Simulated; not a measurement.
Correlation energies of C₂H₁₀N₂Si, SMILES `CC(N)[SiH2]N` by basis set

```json
{"atom": "C1", "x (Å)": "1.614", "y (Å)": "-0.294", "z (Å)": "-1.003"}
{"atom": "C2", "x (Å)": "0.377", "y (Å)": "-0.594", "z (Å)": "-0.175"}
{"atom": "N3", "x (Å)": "0.717", "y (Å)": "-0.591", "z (Å)": "1.249"}
{"atom": "Si4", "x (Å)": "-0.937", "y (Å)": "0.743", "z (Å)": "-0.394"}
{"atom": "N5", "x (Å)": "-2.079", "y (Å)": "0.657", "z (Å)": "0.898"}
{"atom": "H6", "x (Å)": "2.050", "y (Å)": "0.666", "z (Å)": "-0.716"}
{"atom": "H7", "x (Å)": "2.379", "y (Å)": "-1.065", "z (Å)": "-0.860"}
{"atom": "H8", "x (Å)": "1.381", "y (Å)": "-0.260", "z (Å)": "-2.071"}
{"atom": "H9", "x (Å)": "-0.039", "y (Å)": "-1.558", "z (Å)": "-0.513"}
{"atom": "H10", "x (Å)": "1.476", "y (Å)": "-1.236", "z (Å)": "1.439"}
{"atom": "H11", "x (Å)": "-0.080", "y (Å)": "-0.891", "z (Å)": "1.797"}
{"atom": "H12", "x (Å)": "-1.704", "y (Å)": "0.532", "z (Å)": "-1.654"}
{"atom": "H13", "x (Å)": "-0.231", "y (Å)": "2.056", "z (Å)": "-0.464"}
{"atom": "H14", "x (Å)": "-3.060", "y (Å)": "0.737", "z (Å)": "0.689"}
{"atom": "H15", "x (Å)": "-1.865", "y (Å)": "1.099", "z (Å)": "1.778"}
```

Charge 0, multiplicity 1. The geometry is a stationary point of PBE0-D4/def2-TZVP. It is one conformer, not always the lowest. Frozen core, restricted reference, the Gaussian-basis code of the program. CBS rows extrapolate triple and quadruple zeta; past MP2 they add the triple-zeta difference.

```
     basis     HF (Eh)  MP2 corr.  CCSD corr.       (T)  CCSD(T) total
def2-TZVPP  -479.50183   -0.91309    -0.96609  -0.03681     -480.50473
def2-QZVPP  -479.52057   -0.97563           –         –              –
 CBS(def2)  -479.52315   -1.02195    -1.07495     as TZ     -480.63491
```

Wall-clock times of runs on this molecule (15 atoms): PBE0-D4/def2-TZVPP single point, 3.2 s; MP2/def2-QZVPP single point, 31 s; PBE0-D4/def2-TZVP relaxation, 36 s; CCSD(T)/def2-TZVPP single point, 12 min. They ran on 4 threads of Arm Neoverse V2. The hosts were shared, and the program was a development build.
